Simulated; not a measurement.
Reactions of C$_{2}$H$_{6}$F$_{3}$GeN (`C[N](C)[Ge]([F])([F])[F]`).

Calculated with an electronic-structure code (gas phase, PBE0-D4/def2-TZVP geometries, no zero-point term in ΔE). CBS: MP2 limit from def2 TZ/QZ plus the TZ coupled-cluster correction, frozen cores. This one scheme is used for every species. Functionals use def2-TZVPP. Elements past krypton have def2 core potentials. For Br, Ge, I, In outer-core shells are correlated without core-valence functions, which leaves a few kJ/mol of doubt a bond. Scalar relativity is left out up to krypton. One conformer a species, not always the lowest.

```csv
reaction,PBE0-D4 (kJ/mol)
`C[N](C)[Ge]([F])([F])[F]` + `C[SiH](C)I` → `[F][Ge]([F])([F])[I]` + `CN(C)[SiH](C)C`,3
`C[N](C)[Ge]([F])([F])[F]` + `FBS` → `[F][GeH]([F])[F]` + `CN(C)B(F)S`,-102
`C[N](C)[Ge]([F])([F])[F]` + `NN[SiH3]` → `[NH2][Ge]([F])([F])[F]` + `CN(C)N[SiH3]`,-23
`C[N](C)[Ge]([F])([F])[F]` + HBr → `[F][Ge]([F])([F])[Br]` + `CNC`,-45
`C[N](C)[Ge]([F])([F])[F]` + H₂O → `[OH][Ge]([F])([F])[F]` + `CNC`,-8
`C[N](C)[Ge]([F])([F])[F]` + `BN=C=O` → `O=C=[N][Ge]([F])([F])[F]` + `BN(C)C`,-59
`C[N](C)[Ge]([F])([F])[F]` + `CC(C)(C)CO` → `C[C](C)(C)[Ge]([F])([F])[F]` + `CN(C)CO`,13
`C[N](C)[Ge]([F])([F])[F]` + H–F → `[F][Ge]([F])([F])[F]` + `CNC`,-20
`C[N](C)[Ge]([F])([F])[F]` + `[SiH3][InH2]` → `[F][Ge]([F])([F])[SiH3]` + `C[N](C)[InH2]`,9
```

**Question.** Give the CCSD(T)/CBS values in the same order. (Best estimate.)

**Answer.** The program gave: 11, -94, -24, -34, -2, -61, 18, -12, 2 kJ/mol.

Largest T1 diagnostic: 0.017, for `BN=C=O`.

Wall times of runs on species here (2 to 19 atoms): PBE0-D4/def2-TZVPP single point (26 runs), 0.15 to 11 s each on 2 to 4 threads, plus one NVIDIA H100 GPU for 5 of the runs; PBE0-D4/def2-TZVP vibrational analysis (22 runs), 0.8 s to 5 min each on 2 to 4 threads, plus one NVIDIA H100 GPU for one of the runs. They ran on various AMD EPYC, Arm Neoverse and Intel Xeon processors (where recorded). Some hosts and some GPUs were shared with other jobs. The program was a development build.
